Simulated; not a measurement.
What each rung costs, and what it gives

Saddle point of CH$_{9}$ClSi$_{2}$, singlet (Si₂H₅Cl ([SiH3][SiH2][Cl]) + CH₄ → CH₈Si₂ ([CH3][SiH2][SiH3]) + HCl; bonds formed: Si1–C7, Cl2–H6; bonds broken: Si1–Cl2, H6–C7), PBE0-D4/def2-TZVP structure:

Si1  (-0.377, -0.498, -0.623)
Cl2  (2.243, -0.142, -0.330)
H3  (0.045, -1.070, -1.915)
H4  (-1.848, -0.239, -0.782)
Si5  (0.034, -1.493, 1.438)
H6  (0.778, 0.901, -0.553)
C7  (-0.189, 1.648, -0.692)
H8  (0.472, -0.428, 2.373)
H9  (-1.237, -2.078, 1.962)
H10  (1.046, -2.561, 1.292)
H11  (0.585, 2.425, -0.663)
H12  (-0.861, 1.818, 0.147)
H13  (-0.691, 1.717, -1.655)
(Å)

Barriers are electronic and count from the start structure reached by relaxing down the imaginary mode.

Basis: as named in each row; cores frozen in the correlated methods. B3LYP uses VWN-RPA correlation. Extrapolation: Hartree–Fock as exp(−7.88 √X), correlation as X^−2.97.

Times are rough, for one single point on 8 threads of a shared host (Intel Xeon Platinum 8488C).

The estimate by CCSD(T) at an estimated basis limit (MP2 extrapolated from triple and quadruple zeta, plus CCSD(T) − MP2 in triple zeta) is 261.4 kJ/mol.

```tsv
method	basis	time (s)	barrier (kJ/mol)	method less estimate
HF	STO-3G	under 1	491.3	229.9
PBE-D4	STO-3G	under 1	349.3	87.8
SPW92	def2-SVP	under 1	192.4	-69.0
B3LYP-D4	6-31G	under 1	253.8	-7.7
PBE-D4	def2-SVP	under 1	225.7	-35.7
PBE0-D4	def2-SVP	under 1	242.3	-19.1
SPW92	def2-TZVPP	1	192.2	-69.3
PBE-D4	def2-TZVPP	1	227.1	-34.4
BLYP-D4	def2-TZVPP	2	247.1	-14.3
B3LYP-D4	def2-TZVPP	2	258.9	-2.6
CCSD(T)	def2-SVP	2	291.1	29.6
BHLYP-D4	def2-TZVPP	2	277.2	15.7
wB97M-V	def2-SVP	2	254.7	-6.7
PBE0-D4	def2-TZVPP	3	242.7	-18.7
CAM-B3LYP-D4	def2-TZVPP	3	265.9	4.4
r2SCAN-D4	def2-TZVPP	3	242.5	-19.0
r2SCAN0-D4	def2-TZVPP	3	252.0	-9.5
RPA on PBE	def2-TZVPP	4	271.2	9.7
PBE-QIDH	def2-TZVPP	4	256.6	-4.8
B2PLYP	def2-TZVPP	4	268.7	7.2
B97M-V	def2-TZVPP	6	261.9	0.5
wB97X-V	def2-TZVPP	6	263.8	2.3
wB97M-V	def2-TZVPP	6	254.9	-6.6
MP2	def2-QZVPP	16	257.1	-4.3
CCSD(T)	def2-TZVPP	76	268.1	6.6
```

All methods are single points on the PBE0-D4 structures.

The T1 diagnostic stays at or below 0.012.

Labels in which every atom is bracketed show which atoms are joined, not bond orders.
